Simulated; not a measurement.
The numbers below are computed, except where a source is named.
The iridium ion Ir4+, 73 electrons, occupied as [Xe] 4f14 5d5.

Level of theory: Dirac Kohn-Sham, SOGGA, spin-unpolarised, spherical densities, point nucleus; open shells fill j = l - 1/2 first (a radial shooting solver on a logarithmic mesh with Libxc functionals).

Energy parts (hartree):
part                       energy
total                 -17848.7587
kinetic                20346.5684
electron-nucleus      -44685.9266
Hartree                 6832.3547
exchange-correlation    -341.7551

Orbitals (lengths in bohr, moments of r in powers of bohr; <r^-3> diverges for s and p1/2; r(max) is where P^2 peaks):
orbital,occ.,eigenvalue (hartree),<r^-3>,r(max),<r^4>,<r>,small-component weight
1s1/2,2,-2794.441,-,0.01082,4.811e-07,0.01744,8.50e-02
2s1/2,2,-489.8977,-,0.06251,0.00007085,0.07296,1.94e-02
2p1/2,2,-469.3456,-,0.04621,0.00004235,0.06018,1.95e-02
2p3/2,4,-409.5576,18740,0.05337,0.00006396,0.06849,1.74e-02
3s1/2,2,-115.8793,-,0.1759,0.002593,0.1900,6.44e-03
3p1/2,2,-106.6787,-,0.1644,0.002272,0.1801,6.38e-03
3p3/2,4,-93.58821,4310,0.1790,0.003081,0.1954,5.79e-03
3d3/2,4,-78.23368,750.0,0.1397,0.002062,0.1705,5.68e-03
3d5/2,6,-75.40444,628.5,0.1437,0.002261,0.1752,5.52e-03
4s1/2,2,-26.05769,-,0.3977,0.05939,0.4233,2.16e-03
4p1/2,2,-22.17788,-,0.3965,0.06401,0.4267,2.07e-03
4p3/2,4,-19.07858,1022,0.4269,0.08646,0.4605,1.84e-03
4d3/2,4,-12.72139,158.1,0.4211,0.1063,0.4719,1.64e-03
4d5/2,6,-12.14608,129.5,0.4306,0.1167,0.4832,1.58e-03
4f5/2,6,-4.05675,25.78,0.3924,0.2515,0.5305,1.20e-03
4f7/2,8,-3.94190,24.52,0.3972,0.2671,0.5381,1.17e-03
5s1/2,2,-5.28887,-,0.8904,1.633,0.9733,5.26e-04
5p1/2,2,-4.05971,-,0.9445,2.327,1.053,4.48e-04
5p3/2,4,-3.54561,167.5,1.024,3.242,1.144,3.85e-04
5d3/2,4,-1.87422,16.36,1.234,9.688,1.462,2.34e-04
5d5/2,1,-1.81591,13.23,1.267,10.71,1.500,2.23e-04
6s1/2,0,-1.53655,-,2.086,46.22,2.268,1.14e-04
6p1/2,0,-1.22835,-,2.359,76.78,2.570,9.04e-05
6p3/2,0,-1.14174,29.03,2.542,98.86,2.744,8.14e-05

The highest occupied level is 5d5/2 at -49.413 eV. Summed over all electrons, <r^2> = 32.98 bohr^2, which gives a Langevin (diamagnetic) susceptibility term of -26.1 x 10^-6 cm^3/mol. For comparison, the ionisation energy in NIST's Atomic Spectra Database is 57 eV (theoretical). In exact Kohn-Sham theory the highest level is minus the ionisation energy, but local and semilocal functionals leave it too shallow, through self-interaction and a potential that decays too fast; potentials with the right tail come closer.

Beside tabulated values, note that spin-unpolarised runs miss the spin-polarisation part of the exchange energy of open shells.

Timing: the calculation behind this took 0.28 s of wall time on one thread (processor not recorded).
